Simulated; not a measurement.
A set of 12 reactions (group exchange), with CCSD(T)/CBS values in kJ/mol:

| reaction | ΔE |
| --- | --- |
| `C=COBC` + `CB([SiH3])Cl` → `CBB([SiH3])Cl` + `C=COC` | 229.6 |
| `CCN(C)C` + `[CH3][Al]([SiH3])[Cl]` → `C[CH2][Al]([SiH3])[Cl]` + `CN(C)C` | 20.2 |
| `C[SiH2][SiH2]O` + `CCI` → `O[SiH2][SiH3]` + `CCCI` | 36.0 |
| `CCB(S)O[SiH3]` + `COC(=O)OC` → `COB(S)O[SiH3]` + `CCC(=O)OC` | -105.4 |
| `CC(N)C=O` + CH₄ → `CC(C)C=O` + NH₃ | -27.2 |
| `[F][GaH][F]` + `[GaH3]` → `[F][GaH][GaH2]` + H–F | 38.1 |
| `CC(C)[O][Zr]([OH])([OH])[Cl]` + `C#CC` → `C#[C][Zr]([OH])([OH])[Cl]` + `COC(C)C` | 180.6 |
| `[SiH3][SiH2]OBCl` + `FC(F)Cl` → `[SiH3]OBCl` + `FC(F)([SiH3])Cl` | 17.0 |
| `[AlH2][S][SnH3]` + `[GaH3]` → `[GaH2][SnH3]` + `[AlH2][SH]` | 11.6 |
| `CC[NH][SnH3]` + `C#CCC` → `CC#CCC` + `C[NH][SnH3]` | -7.5 |
| `N[SiH2]C=O` + `N=C(N)N` → `N=C(N)[SiH2]N` + `NC=O` | -64.0 |
| `FC[SiH2][SnH3]` + CH₃NH₂ → `N[CH2][SnH3]` + `FC[SiH3]` | 57.2 |

Program: an electronic-structure code. Geometries: PBE0-D4/def2-TZVP. ΔE: electronic, gas phase. CCSD(T)/CBS is the MP2 limit (def2-TZVPP, def2-QZVPP) plus CCSD(T) − MP2 in def2-TZVPP, frozen cores. This one scheme is used for every species. DFT in def2-TZVPP. B3LYP here is the variant with VWN-RPA as its local correlation; programs differ in this. Elements past krypton have def2 core potentials. For Ga, I, Sn, Zr outer-core shells are correlated without core-valence functions, which leaves a few kJ/mol of doubt a bond. Scalar relativity is left out up to krypton. One conformer a species, not always the lowest.

Give the mean, mean absolute and largest difference (level minus CCSD(T)/CBS, kJ/mol) for: PBE-D4, r2SCAN-D4, ωB97M-V, B2PLYP, PBE0, B3LYP, HF/def2-TZVPP, MP2/def2-TZVPP, SCS-MP2/def2-TZVPP, CCSD/def2-TZVPP, CCSD(T)/def2-TZVPP, MP2/def2-QZVPP, HF/CBS(def2), MP2/CBS(def2). (Best estimate.)

Computed: 
| level | mean | mean absolute | largest |
| --- | --- | --- | --- |
| PBE-D4 | -1.4 | 7.4 | -14.4 |
| r2SCAN-D4 | 1.0 | 5.2 | 11.6 |
| ωB97M-V | 0.8 | 2.7 | 10.3 |
| B2PLYP | 0.3 | 3.4 | 13.6 |
| PBE0 | 0.0 | 6.2 | 13.8 |
| B3LYP | -0.8 | 5.0 | -10.0 |
| HF/def2-TZVPP | 2.9 | 6.0 | 29.0 |
| MP2/def2-TZVPP | 1.1 | 3.5 | 14.1 |
| SCS-MP2/def2-TZVPP | 0.8 | 3.4 | 18.8 |
| CCSD/def2-TZVPP | 0.8 | 3.0 | 11.0 |
| CCSD(T)/def2-TZVPP | 0.4 | 2.5 | 10.0 |
| MP2/def2-QZVPP | 1.0 | 3.8 | 9.4 |
| HF/CBS(def2) | 3.3 | 6.3 | 32.3 |
| MP2/CBS(def2) | 0.7 | 3.8 | 8.2 |

The largest T1 diagnostic in the set is 0.017, for `C#[C][Zr]([OH])([OH])[Cl]` (customary mark 0.02).

CCSD(T)/CBS is a level of theory with its own doubt, and the functionals carry their triple-zeta basis error, so these figures describe this set and don't rank the functionals.

Wall-clock times of runs on species here (2 to 17 atoms): PBE-D4/def2-TZVPP single point (47 runs), 0.2 to 10 s each on 2 to 4 threads, plus one NVIDIA H100 GPU for 3 of the runs; B97M-V/def2-TZVPP single point (37 runs), 0.45 to 30 s each on 2 to 4 threads, plus one NVIDIA H100 GPU for one of the runs; MP2/def2-QZVPP single point (38 runs), 4 to 53 s each on 2 to 4 threads, plus one NVIDIA H100 GPU for 6 of the runs; PBE0-D4/def2-TZVP vibrational analysis (35 runs), 1.2 s to 7.9 min each on 2 to 4 threads, plus one NVIDIA H100 GPU for 2 of the runs. They ran on various AMD EPYC, Arm Neoverse and Intel Xeon processors (where recorded). Some hosts and some GPUs were shared, so the times are rough. The program was a development build.
